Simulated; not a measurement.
Values are calculated unless marked as measured or tabulated.
Species: the neptunium ion Np11+. Configuration: [Hg] 6p2.

Code: a radial shooting solver on a logarithmic mesh with Libxc functionals. Model: non-relativistic Kohn-Sham, r2SCAN, spin-polarised, spherical densities, point nucleus; open shells are filled with parallel spins first (spin-orbit coupling, left out, can overturn this in heavy ions); meta-GGA in the generalised Kohn-Sham scheme; relativity is left out, which matters for an element this heavy.

Energy parts (eV):
total: -715831.03
kinetic: 715698.69
electron-nucleus: -1683748.46
Hartree: 264108.73
exchange-correlation: -11889.99

Orbitals (lengths in bohr, moments of r in powers of bohr; <r^-3> diverges for s and p1/2; r(max) is where P^2 peaks):
orbital  occ.  eigenvalue (eV)       <r^4>  <r^-3>      <r>   r(max)
1s up       1        -103012.5   3.142e-07       -  0.01626  0.01080
1s down     1        -103012.3   3.142e-07       -  0.01626  0.01080
2s up       1        -18080.09  0.00004909       -  0.06802  0.05838
2s down     1        -18080.06  0.00004909       -  0.06802  0.05838
2p up       3        -17497.12  0.00003043   29090  0.05737  0.04520
2p down     3        -17497.00  0.00003043   29090  0.05737  0.04520
3s up       1        -4712.921    0.001572       -   0.1691   0.1576
3s down     1        -4712.878    0.001572       -   0.1691   0.1576
3p up       3        -4428.134    0.001363    6615   0.1604   0.1477
3p down     3        -4428.040    0.001363    6614   0.1604   0.1477
3d up       5        -3896.845   0.0008700    1202   0.1390   0.1152
3d down     5        -3896.738   0.0008700    1202   0.1390   0.1152
4s up       1        -1330.897     0.02995       -   0.3596   0.3430
4s down     1        -1330.747     0.02993       -   0.3596   0.3430
4p up       3        -1198.173     0.03079    1720   0.3590   0.3397
4p down     3        -1197.995     0.03077    1720   0.3590   0.3397
4d up       5        -951.1711     0.03193   287.1   0.3550   0.3272
4d down     5        -950.9744     0.03191   287.1   0.3550   0.3273
4f up       7        -610.2375     0.03214   74.15   0.3410   0.2778
4f down     7        -610.0370     0.03211   74.17   0.3409   0.2778
5s up       1        -421.8739      0.4983       -   0.7340   0.7014
5s down     1        -421.4929      0.4976       -   0.7343   0.7020
5p up       3        -369.2160      0.5902   423.3   0.7615   0.7212
5p down     3        -368.8401      0.5872   422.4   0.7614   0.7218
5d up       5        -276.3191      0.8835   61.35   0.8311   0.7685
5d down     5        -275.8251      0.8676   61.47   0.8290   0.7688
6s up       1        -178.1090       6.850       -    1.432    1.393
6s down     1        -174.0579       6.790       -    1.426    1.388
6p up       2        -158.7625       8.555   113.9    1.511    1.469
6p down     0        -154.6312       8.475   115.9    1.507    1.468

The highest occupied level is 6p up at -158.76 eV. Summed over all electrons, <r^2> = 27.43 bohr^2, which gives a Langevin (diamagnetic) susceptibility term of -21.7 x 10^-6 cm^3/mol. For comparison, the ionisation energy in NIST's Atomic Spectra Database is 179 eV (theoretical). In exact Kohn-Sham theory the highest level is minus the ionisation energy; the functional's error, spin-orbit coupling or QED terms that a run lacks, the filling of open shells and the uncertainty of a tabulated value can all part the two. The density falls to 0.001 e/bohr^3 at r = 2.76 bohr. The electron density at the nucleus is 5.809e+05 e/bohr^3. Spin moment in Bohr magnetons: 2.

The calculation behind this needed 0.27 s of wall time on one thread (processor not recorded).
